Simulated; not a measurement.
Consider the ligand exchange at a B–C bond: `CCB(Cl)Br` + HCl → `ClB(Cl)Br` + ethane.

Computed with an electronic-structure code on PBE0-D4/def2-TZVP structures; ΔE is electronic, products minus reactants. CCSD(T)/CBS is the MP2 limit (def2-TZVPP, def2-QZVPP) plus CCSD(T) − MP2 in def2-TZVPP, frozen cores. This one scheme is used for every species. DFT in def2-TZVPP. For Br outer-core shells are correlated without core-valence functions, which leaves a few kJ/mol of doubt a bond. Scalar relativity is left out up to krypton. One conformer a species, not always the lowest.

`CCB(Cl)Br`:

Z-matrix (Å, degrees):
```
C
C 1 1.522
H 1 1.092 2 111.1
H 1 1.092 2 111.3 3 120.2
H 1 1.092 2 111.3 3 -120.2
B 2 1.556 1 117.5 3 179.9
H 2 1.099 1 110.9 3 -57.1
H 2 1.099 1 110.9 3 57.2
Br 6 1.919 2 119.5 1 179.6
Cl 6 1.744 2 122.8 1 -0.4
```

HCl:

```xyz
2

Cl    0.107    0.592    0.217
H    -0.107   -0.592   -0.217
```

`ClB(Cl)Br`:

Z-matrix (Å, degrees):
```
B
Cl 1 1.735
Br 1 1.901 2 119.9
Cl 1 1.735 2 120.1 3 180.0
```

`CC`:

Z-matrix (Å, degrees):
```
C
C 1 1.519
H 1 1.093 2 111.4
H 1 1.093 2 111.4 3 120.0
H 1 1.093 2 111.4 3 -120.0
H 2 1.093 1 111.4 3 180.0
H 2 1.093 1 111.4 3 -60.0
H 2 1.093 1 111.4 3 60.0
```

Q: Is it downhill or uphill in electronic energy at CCSD(T)/CBS, and by how much? (Best estimate.)

A: Computed: Downhill: ΔE = -15.0 kcal/mol.

Q: What do these levels give: revPBE-D4, PBE0-D4, r2SCANh-D4, r2SCAN0-D4, CAM-B3LYP, HF/CBS(def2)? (Estimate.)

A: Computed: revPBE-D4 -16.8, PBE0-D4 -16.0, r2SCANh-D4 -16.5, r2SCAN0-D4 -16.1, CAM-B3LYP -16.5, HF/CBS(def2) -16.3 kcal/mol.

Largest T1 diagnostic among the species: 0.010.

The D4 term adds +1.1 kcal/mol with B3LYP and +0.7 kcal/mol with PBE0; it sums over pairs of atoms, weighted by their polarisabilities, and B3LYP, whose exchange is more repulsive, gets the larger term. At CCSD(T), def2-SVP lies −3.3 kcal/mol from the extrapolated value and def2-TZVPP −0.0 kcal/mol.

B3LYP here is the variant with VWN-RPA as its local correlation; programs differ in this.

Wall-clock times of runs on species here (2 to 10 atoms): revPBE-D4/def2-TZVPP single point (4 runs), 0.2 to 3.9 s each on 2 to 4 threads; r2SCAN0-D4/def2-TZVPP single point (4 runs), 0.55 to 7 s each on 2 to 4 threads; PBE0-D4/def2-TZVP relaxation (4 runs), 0.65 to 33 s each on 2 to 4 threads; CCSD(T)/def2-QZVPP single point (2 runs), 0.95 s to 4.8 min each on 2 threads. The processor was AMD EPYC 7R13 (where recorded). Some hosts were shared with other jobs. The program was a development build.
